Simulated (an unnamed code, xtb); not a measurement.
Two isomers of CH5AlFSi

We compare I, `[F][Al][CH2][SiH3]`, a doublet, with II, `[CH3][Al]([F])[SiH2]`, a doublet. Both are isolated molecules in the gas phase, relaxed with PBE0-D3(BJ)/pcseg-1; the shapes shown needn't be the lowest conformers.

I (Å):

| atom | x (Å) | y (Å) | z (Å) |
| --- | --- | --- | --- |
| C | -1.6375 | -0.0582 | 0.9168 |
| Al | -1.4294 | -1.6941 | -0.1635 |
| F | -2.8029 | -2.2309 | -0.9760 |
| Si | -1.4026 | 1.5393 | -0.0436 |
| H | -0.9183 | -0.0850 | 1.7485 |
| H | -2.6542 | -0.0845 | 1.3408 |
| H | -0.0242 | 1.5878 | -0.6205 |
| H | -1.5878 | 2.7409 | 0.8240 |
| H | -2.3778 | 1.6128 | -1.1721 |

II (Å):

```
atom    x (Å)    y (Å)    z (Å)
   C   0.1894   0.9960   0.0838
  Al  -0.8677  -0.3714  -0.8055
   F  -0.2697  -1.0620  -2.2171
  Si  -3.0443  -1.0992  -0.1362
   H  -0.3047   1.3904   0.9807
   H   0.3853   1.8381  -0.5950
   H   1.1689   0.5975   0.3838
   H  -3.5930  -0.7502   1.2072
   H  -3.7147  -2.3119  -0.6857
```

Problem. Which of the two would you expect CCSD(T)/def2-SVP + ΔMP2/def2-TZVPP electronic energies to favour?

Solution. Too close to call at this level: CCSD(T)/def2-SVP + ΔMP2/def2-TZVPP gives E(II) − E(I) = +0.007 eV.

How the difference moves with the method:

```
                             level             geometry  E(II) − E(I) (eV)  departure from the last row (eV)  job, with rough time for the two
               PBE0-D3(BJ)/pcseg-1  PBE0-D3(BJ)/pcseg-1              −0.123                            −0.130             optimisation, 2.8 min
                       HF/def2-SVP  PBE0-D3(BJ)/pcseg-1              −0.030                            −0.038           part of the CCSD(T) run
                      MP2/def2-SVP  PBE0-D3(BJ)/pcseg-1              +0.017                            +0.010           part of the CCSD(T) run
                  CCSD(T)/def2-SVP  PBE0-D3(BJ)/pcseg-1              −0.077                            −0.084                      single point
CCSD(T)/def2-SVP + ΔMP2/def2-TZVPP  PBE0-D3(BJ)/pcseg-1              +0.007                                                  single point, 31 s
```

As drawn, II has 1 Al–Si, 1 C–H in place of 1 C–Si, 1 Si–H.

The largest departure from CCSD(T)/def2-SVP + ΔMP2/def2-TZVPP is that of PBE0-D3(BJ)/pcseg-1, 0.130 eV. Levels run at GFN2-xTB geometries aren't shown. The last row adds to CCSD(T) the change of the MP2 difference between the two basis sets, here +0.084 eV.

With harmonic frequencies from PBE0-D3(BJ)/pcseg-1 (ideal gas, rigid rotor, one conformer each, 298.15 K, 1 atm): on the last row, ΔE + ΔZPE = +0.011 eV. A mode under 50 cm⁻¹ makes harmonic enthalpies and free energies unreliable, so none is given.

Open shells are spin-unrestricted. The correlated steps freeze 12 core orbitals. Run with the unnamed code; the last row on 2 threads of Arm Neoverse V2 on a shared host.

Hardware: 15 timed runs behind this (inputs of 9 atoms), on 2 threads of Arm Neoverse V2. The machines were shared, and the unnamed code was a development build.
